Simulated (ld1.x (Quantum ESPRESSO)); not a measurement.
**U, PAW: configuration errors across variants**

```
Element                 : uranium
Generator               : ld1.x (Quantum ESPRESSO) 7.5
Type                    : PAW
Functional              : PBE
Relativity              : fully relativistic
Frozen core             : [Xe] 4f14
Valence charge          : 24
Reference configuration : 5d10 5f3 6s2 6p6 6d1 7s1.5 7p0.5
Partial waves           : 6s (bound): rcut 2.15, rcutus 2.55 bohr; 7s (bound): rcut 2.15, rcutus 2.55 bohr; 6p (bound): rcut 2.35, rcutus 2.65 bohr; 7p (bound): rcut 2.35, rcutus 2.65 bohr; 5d (bound): rcut 1.15, rcutus 1.60 bohr; 6d (bound): rcut 1.15, rcutus 1.60 bohr; 5f (bound): rcut 1.50, rcutus 1.65 bohr; 5f channel at 1.3 Ry: rcut 1.50, rcutus 1.65 bohr
Local potential         : all-electron potential smoothed inside 2.20 bohr (lloc = -1)
Core correction         : a·sin(br)/r model core inside 1.35 bohr
Augmentation charge     : PSQ, radius 1.30 bohr
```

Open shells are filled in proportion to 2j + 1 (rel_dist='average').

All-electron excitation energies from the reference (eV): (1) 5d10 5f3 6s2 6p6 6d1 7s2 7p0 -1.537; (2) 5d10 5f3 6s2 6p6 6d1 7s1 7p0 5.178; (3) 5d10 5f3 6s2 6p6 6d1 7s0 7p0 17.226; (4) 5d10 5f4 6s2 6p6 6d0 7s2 7p0 -1.491; (5) 5d10 5f3 6s2 6p6 6d0 7s2 7p1 -0.015; (6) 5d10 5f3 6s2 6p6 6d1 7s1 7p1 1.587; (7) 5d10 5f2 6s2 6p6 6d1 7s2 7p0 6.754.

3 further variants failed, have other tests or too few solved ones, and are left out.

Errors AE − PS in meV (a dash: test not solved or not reliable):

```tsv
change	(1)	(2)	(3)	(4)	(5)	(6)	(7)	bound ghosts
base	0.0	0.0	0.0	+7.6	0.0	+0.1	+16	not determined
local potential all-electron potential smoothed inside 1.45 bohr (lloc = -1)	+0.1	-0.1	+0.3	–	–	–	–	not determined
waves 6p (bound): rcut 2.04, rcutus 2.16 bohr; 7p (bound): rcut 2.04, rcutus 2.16 bohr	+0.1	-0.1	-0.1	-2.3	-0.2	0.0	-7.0	not determined
```

(1) Give the same row for: local potential all-electron potential smoothed inside 1.62 bohr (lloc = -1).

## Answers

(1) +0.1, -0.1, -0.1, +21, +0.7, +0.1, +37; bound ghosts: not determined.

Timing: 4 timed runs behind this took 4.6 to 5.3 s of wall time each, on one thread (processor not recorded).
